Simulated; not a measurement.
Q: The table gives one normalised radial function P(r) = r R(r) of U28+ in [Kr] 4d10 4f14 5s2 5p2 (r in bohr). Calculated with a radial shooting solver on a logarithmic mesh with Libxc functionals: scalar-relativistic Kohn-Sham, PBE, spin-unpolarised, spherical densities, point nucleus.

r,P
0.000547,0.0042
0.0006217,0.0052
0.0007122,0.0064
0.0008095,0.0079
0.00092,0.0096
0.001054,0.0120
0.001198,0.0147
0.001362,0.0180
0.00156,0.0224
0.001773,0.0274
0.002015,0.0336
0.002309,0.0416
0.002624,0.0509
0.003006,0.0629
0.003417,0.0768
0.003883,0.0934
0.004449,0.1149
0.005056,0.1391
0.005747,0.1680
0.006584,0.2043
0.007483,0.2445
0.008505,0.2911
0.009744,0.3478
0.01107,0.4080
0.01259,0.4742
0.01442,0.5497
0.01639,0.6232
0.01863,0.6955
0.02134,0.7652
0.02426,0.8169
0.02757,0.8465
0.03158,0.8425
0.0359,0.7941
0.04113,0.6841
0.04674,0.5178
0.05312,0.2892
0.06086,-0.0141
0.06917,-0.3368
0.07862,-0.6635
0.09007,-0.9661
0.1024,-1.1546
0.1164,-1.1982
0.1333,-1.0440
0.1515,-0.6987
0.1722,-0.1861
0.1973,0.4683
0.2242,1.0870
0.2548,1.6013
0.292,1.9374
0.3318,2.0108
0.3771,1.8616
0.4321,1.5272
0.4911,1.1376
0.5626,0.7381
0.6395,0.4355
0.7268,0.2259
0.8327,0.0961
0.9464,0.0365
1.076,0.0115
1.232,0.0027
1.401,0.0005
1.592,0.0001
1.824,0.0000
2.073,0.0000

Which n and l does it have? It may be an empty orbital.

A: n = 4, l = 1: the number of nodes gives n - l - 1 = 2, the rise at small r (about r^(l+1), flatter next to the nucleus through relativity) gives l, and the extent must fit the shell. The curve is that of 4p. 4p: eigenvalue -1786.3 eV, 2 radial nodes at r = 0.0605, 0.179 bohr, <r> = 0.342 bohr, 90 % of the charge inside 0.492 bohr.

Run time: the run behind this took 0.15 s of wall time on one thread (processor not recorded).
